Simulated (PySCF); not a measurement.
PySCF input for Al(H)3(NH3) (AlH₆N), SMILES N.[AlH3] (of its parts, which are bonded in the computed structure), neutral, multiplicity 1, C-PCM-ωB97X/def2-SVP. Coordinates come from a PBE0-D3(BJ)/def2-TZVP optimisation.

```python
import numpy as np
from pyscf import gto, scf, dft
from pyscf.solvent import pcm

mol = gto.M(
    atom='''
    Al   -0.00000000    0.00000000    0.80484644
    H     1.37031681    0.79115277    1.06253205
    H    -1.37031681    0.79115277    1.06253204
    H    -0.00000000   -1.58230556    1.06253204
    N    -0.00000000   -0.00000000   -1.25594608
    H    -0.82046094   -0.47369335   -1.61965911
    H     0.82046094   -0.47369335   -1.61965911
    H     0.00000001    0.94738670   -1.61965910
    ''',
    basis='def2-SVP',
    charge=0,
    spin=0,
    max_memory=1600,
    verbose=3,
)
mf = dft.RKS(mol, xc='wb97x').density_fit(auxbasis='def2-universal-jkfit')
mf.grids.level = 3
mf.conv_tol = 1e-9
mf.max_cycle = 100
mf.kernel()
res = {}
for name, eps in {'water': 78.355, 'chlorobenzene': 5.6968, 'cyclohexanone': 15.619}.items():
    s = mf.PCM()
    s.with_solvent.method, s.with_solvent.eps, s.with_solvent.lebedev_order = 'C-PCM', eps, 29
    s.kernel(mf.make_rdm1())
    res[name] = (s.e_tot, eps, s.dip_moment(), s.mo_energy, s.converged)
    print(f'{name}: electrostatic solvation free energy {(s.e_tot - mf.e_tot) * 627.509474:.3f} kcal/mol')
```

It prints:

```
converged SCF energy = -300.656309999856

WARN: PCM is an experimental feature. It is still in testing.
Features and APIs may be changed in the future.

converged SCF energy = -300.679979400483
Dipole moment(X, Y, Z, Debye):  0.00000,  0.00027, -6.74669
water: electrostatic solvation free energy -14.853 kcal/mol

WARN: PCM is an experimental feature. It is still in testing.
Features and APIs may be changed in the future.

converged SCF energy = -300.675619783088
Dipole moment(X, Y, Z, Debye):  0.00000,  0.00020, -6.55296
chlorobenzene: electrostatic solvation free energy -12.117 kcal/mol

WARN: PCM is an experimental feature. It is still in testing.
Features and APIs may be changed in the future.

converged SCF energy = -300.678583828685
Dipole moment(X, Y, Z, Debye):  0.00000,  0.00024, -6.68434
cyclohexanone: electrostatic solvation free energy -13.977 kcal/mol
```

The calculation finished and met its thresholds.
